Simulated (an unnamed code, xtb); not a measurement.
One start relaxed at several levels (xtb for GFN2-xTB, else the unnamed code in def2-TZVP; the unnamed code runs restricted): GeF3(CH3), start shape: trigonal monopyramidal, C at the apex.

```xyz
8

Ge    -0.3588    -0.7606    -0.8006
C      0.2745     0.5819     0.6125
H      0.4412     0.0643     1.5572
H      1.2048     1.0448     0.2834
H     -0.4851     1.3514     0.7495
F     -0.4565     0.6009    -2.0503
F     -1.8320    -1.1652     0.2441
F      1.2120    -1.7175    -0.5955
```
Charge 0, spin multiplicity 1.

Bonds are judged by distance (1.2 times the sum of covalent radii, 1.32 for bridging hydrogen, 1.5 where pieces are held stiffly; atoms across a flat four-ring of two O, N, S or halogen bridges, and doubly bridged s-block atoms, are not joined).

```csv
level,first stationary point,lowering from it (kcal/mol),final structure,point group,C–Ge bonds (Å),F–Ge bonds (Å),C–H bonds (Å),lowest mode (cm⁻¹),"rough cost (core-s, shared machine)"
GFN2-xTB,minimum,0.0,"same bonds, four-coordinate with largest angles of 116° and 116°",C3v,1.966,1.721,1.086,45,-
PBE,minimum,0.0,"same bonds, tetrahedral",C3v,1.930,1.739,1.096,79,200
PBE0,minimum,0.0,"same bonds, tetrahedral",C3v,…,…,…,87,400
```

Q: Estimate the withheld PBE0 entries.

A: 
- PBE0, C–Ge bonds (Å): 1.911
- PBE0, F–Ge bonds (Å): 1.714
- PBE0, C–H bonds (Å): 1.090
